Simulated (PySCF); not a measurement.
C₂H₆SeSi.
Numbering: `[CH2:1]=[CH:2][SiH2:3][SeH:4]` (hydrogens: H5, H6 on C1; H7 on C2; H8, H9 on Si3; H10 on Se4)

Structure used (PBE0-D3(BJ)/def2-SVP), in Å, numbered top down from 1:
```
atom  x, y, z in Å
C1    -1.0528   -1.1197   -0.0193
C2    -0.8212    0.1957   -0.0822
Si3    0.8743    0.9739    0.0334
Se4    2.5344   -0.5983    0.0196
H5    -2.0648   -1.5334   -0.0885
H6    -0.2332   -1.8371    0.1068
H7    -1.6777    0.8725   -0.2106
H8     1.0644    1.9457   -1.0855
H9     1.0635    1.6961    1.3272
H10    2.2499   -0.9932   -1.3697
```

Level of theory: MP2 and CCSD/aug-cc-pVDZ in PySCF, restricted Hartree–Fock reference, frozen core, non-relativistic, gas phase, PBE0-D3(BJ)/def2-SVP geometry.

E(HF) = -2767.98919 Eh.

Problem. How large is the problem?

Solution. 163 basis functions and 66 electrons; 16 orbitals frozen, which leaves o = 17 correlated occupied and v = 130 virtual orbitals. That is o·v = 2210 singles and o·v(o·v + 1)/2 = 2443155 distinct closed-shell doubles amplitudes before symmetry; the costliest CCSD step grows as o²v⁴ = 8.3 × 10^10.

Problem. What are the MP2 and CCSD correlation energies?

Solution. MP2 -0.5293 Eh and CCSD -0.5835 Eh, which gives totals of -2768.51845 and -2768.57272 Eh. That is 0.467 eV for each correlated electron at CCSD (1532 kJ/mol in all, 0.021 % of the total energy); MP2 gives 90.7 % of the CCSD value.

Problem. What is the T1 diagnostic?

Solution. 0.0102, below the customary warning level of 0.02. It is the norm of the spatial-orbital singles amplitudes over the root of the number of correlated electrons, so the norm is 0.059.

Problem. How does correlation change the dipole moment?

Solution. HF gives 1.68 D and CCSD (unrelaxed density) 1.43 D, a change of -0.25 D.

Connected triples and the basis-set limit are missing.

One conformer stands for the species.

Timing: the PySCF run behind this (10 atoms in its input) took 3.4 min (wall time) on one thread (processor not recorded).
